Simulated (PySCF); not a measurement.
C6H7NO (charge -1 and doublet state).
SMILES with atom numbers: `[CH3:1]/[CH:2]=[C:3]1[CH:4]=[C:5]/1[NH:6][CH:7][O-:8]` (hydrogens: H9, H10, H11 on C1; H12 on C2; H13 on C4; H14 on N6; H15 on C7)

Cartesian coordinates in Å at the GFN2-xTB level; atoms count from 1:
```xyz
15
C6H7NO angstrom
C     -2.3129    0.8199    0.5523
C     -1.8897   -0.5138   -0.0017
C     -0.6446   -0.7910   -0.3776
C      0.3444   -1.6709   -0.9861
C      0.7083   -0.3950   -0.4879
N      1.6413    0.4871   -0.0828
C      2.9993    0.3771   -0.1668
O      3.7783    1.3137    0.1371
H     -2.8048    0.7146    1.5265
H     -3.0215    1.3303   -0.1123
H     -1.4467    1.4670    0.6802
H     -2.6776   -1.2531   -0.1094
H      0.6665   -2.6699   -0.7262
H      1.3158    1.3930    0.2409
H      3.3394   -0.6012   -0.5326
```

The hyperfine couplings belong to this conformer and change with its torsions.

Computed, not measured: UKS B3LYP, pcH-1 on C H N O, non-relativistic, mean-field spin-orbit, GIAO (PySCF). Whether the extra electron is bound in the gas phase wasn't checked; a finite basis holds it in any case. The geometry wasn't refined by DFT: couplings that depend on bond lengths, twists or pyramidal angles can differ widely from those at the functional's own minimum, by a factor of two or more for some ions and for spin on atoms past the first row. The frame is twisted about the C5–N6 bond at this geometry (dihedral C4–C5–N6–C7 = 8°); couplings at other torsion angles weren't computed. No stability test was run, so a lower SCF solution isn't excluded.

(1) The isotropic 13C couplings are +160.7, +51.4, +21.7, -12.4, -4.7, +2.2 MHz. Assign them to C1; C2; C3; C4; C5; C7.

(2) The isotropic 1H couplings, averaged over equivalent nuclei, are +57.1, -23.0, +5.1, -2.9, +2.3 MHz. Assign them to H9/H10/H11; H12; H13; H14; H15.

Results:

(1) 
```tsv
site	a_iso (MHz)	ρ(0) (bohr⁻³)	position	distance from C4 (Å)	spin population	largest |T| (MHz)
C1	+2.2	+0.0020	3 bonds from C5	3.95	0.00	0.4
C2	-4.7	-0.0042	2 bonds from C5	2.70	-0.04	6.6
C3	-12.4	-0.0111	1 bond from C5	1.46	-0.01	4.2
C4	+160.7	+0.1430	largest spin population	0.00	+0.39	57.4
C5	+51.4	+0.0457	a main spin site	1.42	+0.29	61.3
C7	+21.7	+0.0193	a main spin site	3.45	+0.27	47.5
```

(2) 
| site | a_iso (MHz) | ρ(0) (bohr⁻³) | position | distance from C4 (Å) | bound to | spin population there | largest \|T\| (MHz) |
| --- | --- | --- | --- | --- | --- | --- | --- |
| H9/H10/H11 | -2.9 | -0.0007 | 4 bonds from C5 | 4.42 | C1 | 0.00 | 1.5 |
| H12 | +2.3 | +0.0005 | 3 bonds from C4 | 3.17 | C2 | -0.04 | 3.0 |
| H13 | +57.1 | +0.0128 | 1 bond from C4 | 1.08 | C4 | +0.39 | 14.1 |
| H14 | +5.1 | +0.0011 | 2 bonds from C7 | 3.44 | N6 | -0.10 | 5.8 |
| H15 | -23.0 | -0.0051 | 1 bond from C7 | 3.21 | C7 | +0.27 | 10.9 |

ρ(0) is the spin density at the nucleus and T the dipolar tensor; entries for several nuclei are means. The Mulliken spin populations are largest on C4 (+0.39), C5 (+0.29), C7 (+0.27) and O8 (+0.18). Four atoms exceed +0.15. The positive populations add up to 1.17 and the negative ones to -0.17, together 2S = 1. Main spin sites, with 60 % or more of the largest population: C4, C5, C7; positions count bonds from the nearest.

β density exceeds α density at some nuclei, such as N6 (-0.0342), C3 (-0.0111) and H15 (-0.0051), spin density in bohr⁻³. In a single determinant that takes different orbitals for the two spins, that is spin polarisation.

Class means assume fast exchange of nuclei equivalent by connectivity; if that motion is slow, each nucleus keeps its own coupling. The three 1H nuclei of mean -2.9 MHz run from -5.2 to -0.2 MHz in the frozen geometry.

The SMILES `C/C=C1C=C/1N[CH][O-]` draws the unpaired electron on C7, whose computed spin population is only +0.27.

Time: 2.4 min (with the writing of density and orbital grids); peak memory 0.97 GiB. Hardware: Intel Xeon at 2.50 GHz, one thread, no GPU, shared host with 64 logical CPUs at a one-minute load of 61.
